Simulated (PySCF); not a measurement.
Si(NH2)(SH) (H₃NSSi), SMILES N[Si]S (connectivity only; charge and spin as stated), neutral, multiplicity 1. Atoms are numbered in the order given.

```xyz
6

Si    -0.7483    -0.5819     0.0000
N      0.6388    -1.5851     0.0000
H      0.5370    -2.5890     0.0000
H      1.6099    -1.3047     0.0000
S      0.2936     1.3186     0.0000
H     -0.8390     2.0389     0.0000
```
Charge 0, spin multiplicity 1.

Geometry optimised at r2SCAN-D4/def2-TZVP. Other conformers were not sampled.

These are B3LYP/def2-TZVPD in PySCF values and carry that method's errors.

Mulliken values depend strongly on the basis, most of all with diffuse functions as here. ESP charges are fitted to the potential on shells at 1.4 to 2.0 van der Waals radii. Atomic charges (e):

```
atom  Mulliken  ESP fit    IAO  meta-Löwdin
----  --------  -------  -----  -----------
Si1       0.08     0.00   0.45         0.37
N2       -0.30    -0.54  -0.79        -0.66
H3        0.20     0.29   0.28         0.24
H4        0.22     0.32   0.27         0.23
S5       -0.35    -0.24  -0.30        -0.28
H6        0.15     0.17   0.10         0.10
```
